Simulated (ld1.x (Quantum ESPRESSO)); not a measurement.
**Building the ultrasoft potential for B (PW91, scalar-relativistic).**

B (Z = 5), ultrasoft, made with ld1.x (Quantum ESPRESSO) 7.5 (PW91, scalar-relativistic). Core [He], reference 2s2 2p1. Waves: 2s (bound): rcut 0.80, rcutus 1.05 bohr; 2s channel at 1.15 Ry: rcut 0.80, rcutus 1.05 bohr; 2p (bound): rcut 2.90, rcutus 3.80 bohr; 2p channel at 2.3 Ry: rcut 2.90, rcutus 3.80 bohr; 3d channel at -0.15 Ry: rcut 3.00, rcutus 3.40 bohr; 3d channel at 0.85 Ry: rcut 3.00, rcutus 3.40 bohr. Local part: all-electron potential smoothed inside 1.15 bohr (lloc = -1). Core correction: a·sin(br)/r model core inside 0.90 bohr. Augmentation charge: PSQ, radius 0.75 bohr.

All-electron outer shells of the reference configuration (PW91, scalar-relativistic, ld1.x):

| shell | level (eV) | outermost node (bohr) | outermost maximum (bohr) |
| --- | --- | --- | --- |
| 1s | -180.88 | – | 0.21 |
| 2s | -9.49 | 0.46 | 1.52 |
| 2p | -3.65 | – | 1.57 |

Q: Does this generation succeed?

A: No. ld1.x (Quantum ESPRESSO) 7.5 stopped with "chargeps: negative rho": the pseudo-density turned negative during the self-consistent test, most likely because a state had been found with a wrong node count and its wave set to zero before. Before that it printed "Warning: n=1, l=0 expected 0 nodes, found 1".

Run time: the run behind this lasted 0.92 s of wall time on one thread (processor not recorded).
